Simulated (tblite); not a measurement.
Parent: `[SiH3:1][C:2]1([SiH3:3])[CH:4]=[CH:5][SiH2:6]1`, C3H10Si3.

Structures optimised with GFN2-xTB, isolated species. One conformer each, not checked by frequencies here.

```tsv
coordinate of the parent	value
Si1–C2	1.899 Å
C2–Si3	1.900 Å
C2–C4	1.501 Å
C4=C5	1.338 Å
C5–Si6	1.879 Å
C2–Si6	1.953 Å
Si1–C2–Si3	112.0°
Si1–C2–C4	111.8°
Si1–C2–Si6	116.4°
Si3–C2–C4	111.7°
Si3–C2–Si6	116.2°
C4–C2–Si6	86.2°
C2–C4–C5	106.7°
C4–C5–Si6	94.1°
C2–Si6–C5	73.0°
```

Question: How does the shared frame change in `[NH2:1][CH2:2][C:3]1=[CH:4][SiH2:5][C:6]1([SiH3:7])[SiH3:8]` with H–N1–C2–C3 63° and -55°, N1–C2–C3–C4 88°, C4H13NSi3? Atoms pair as Si1 = Si7, C2 = C6, Si3 = Si8, C4 = C3, C5 = C4, Si6 = Si5 (parent first).

Answer: 
```csv
parent,relative,value in the relative,change
Si1–C2,Si7–C6,1.900 Å,+0.001
C2–Si3,C6–Si8,1.897 Å,-0.003
C2–C4,C6–C3,1.509 Å,+0.008
C4=C5,C3=C4,1.344 Å,+0.006
C5–Si6,C4–Si5,1.873 Å,-0.006
C2–Si6,C6–Si5,1.954 Å,+0.001
Si1–C2–Si3,Si7–C6–Si8,111.4°,-0.6
Si1–C2–C4,Si7–C6–C3,112.1°,+0.3
Si1–C2–Si6,Si7–C6–Si5,115.1°,-1.3
Si3–C2–C4,Si8–C6–C3,114.2°,+2.5
Si3–C2–Si6,Si8–C6–Si5,115.6°,-0.6
C4–C2–Si6,C3–C6–Si5,86.3°,+0.1
C2–C4–C5,C6–C3–C4,106.0°,-0.7
C4–C5–Si6,C3–C4–Si5,94.6°,+0.5
C2–Si6–C5,C6–Si5–C4,73.1°,+0.1
```

Of the parent's bonds, C2–C4 changes most (+0.008 Å). Bonds of the relative outside the shared frame: N1–C2 1.462, C2–C3 1.497 Å. Point group Cs → C1.

Question: How does the shared frame change in `[CH2:1]=[C:2]([CH3:3])[C:4]1=[CH:5][SiH2:6][C:7]1([SiH3:8])[SiH3:9]` with C1–C2–C4–C5 180°, C6H14Si3? Atoms pair as Si1 = Si8, C2 = C7, Si3 = Si9, C4 = C4, C5 = C5, Si6 = Si6 (parent first).

Answer: 
```tsv
parent	relative	value in the relative	change
Si1–C2	Si8–C7	1.899 Å	0.000
C2–Si3	C7–Si9	1.899 Å	-0.001
C2–C4	C7–C4	1.516 Å	+0.015
C4=C5	C4=C5	1.352 Å	+0.014
C5–Si6	C5–Si6	1.869 Å	-0.010
C2–Si6	C7–Si6	1.955 Å	+0.002
Si1–C2–Si3	Si8–C7–Si9	113.1°	+1.1
Si1–C2–C4	Si8–C7–C4	113.9°	+2.1
Si1–C2–Si6	Si8–C7–Si6	113.3°	-3.1
Si3–C2–C4	Si9–C7–C4	113.9°	+2.2
Si3–C2–Si6	Si9–C7–Si6	113.3°	-2.9
C4–C2–Si6	C4–C7–Si6	86.7°	+0.5
C2–C4–C5	C7–C4–C5	105.1°	-1.6
C4–C5–Si6	C4–C5–Si6	95.1°	+1.0
C2–Si6–C5	C7–Si6–C5	73.1°	+0.1
```

Of the parent's bonds, C2–C4 and C4–C5 change most and about equally (+0.014 to +0.015 Å). Bonds of the relative outside the shared frame: C1=C2 1.332, C2–C3 1.503, C2–C4 1.451 Å. Point group Cs → Cs.

Question: How does the shared frame change in `[SiH3:1][C:2]1([SiH3:3])[SiH2:4][CH:5]=[C:6]1[CH:7]1[CH2:8][CH2:9]1` with C5–C6–C7–C8 35°, C6H14Si3? Atoms pair as Si1 = Si1, C2 = C2, Si3 = Si3, C4 = C6, C5 = C5, Si6 = Si4 (parent first).

Answer: 
```tsv
parent	relative	value in the relative	change
Si1–C2	Si1–C2	1.897 Å	-0.002
C2–Si3	C2–Si3	1.898 Å	-0.002
C2–C4	C2–C6	1.508 Å	+0.007
C4=C5	C6=C5	1.348 Å	+0.010
C5–Si6	C5–Si4	1.869 Å	-0.010
C2–Si6	C2–Si4	1.953 Å	0.000
Si1–C2–Si3	Si1–C2–Si3	112.3°	+0.3
Si1–C2–C4	Si1–C2–C6	112.2°	+0.4
Si1–C2–Si6	Si1–C2–Si4	115.5°	-0.9
Si3–C2–C4	Si3–C2–C6	112.2°	+0.5
Si3–C2–Si6	Si3–C2–Si4	115.7°	-0.5
C4–C2–Si6	C6–C2–Si4	86.4°	+0.2
C2–C4–C5	C2–C6–C5	105.8°	-0.9
C4–C5–Si6	C6–C5–Si4	94.6°	+0.5
C2–Si6–C5	C2–Si4–C5	73.2°	+0.2
```

Of the parent's bonds, C4–C5 and C5–Si6 change most and about equally (-0.010 to +0.010 Å). Bonds of the relative outside the shared frame: C6–C7 1.463, C7–C8 1.509, C8–C9 1.490, C7–C9 1.509 Å. Point group Cs → Cs.

The numbers are calculated, not measured.

Timing: 4 timed runs behind this (GFN2-xTB geometry optimisation; inputs of 16 to 23 atoms) needed 1.1 to 3.6 s of wall time each, on one thread of various Arm Neoverse and Intel Xeon processors. The hosts were shared, so the times are rough.
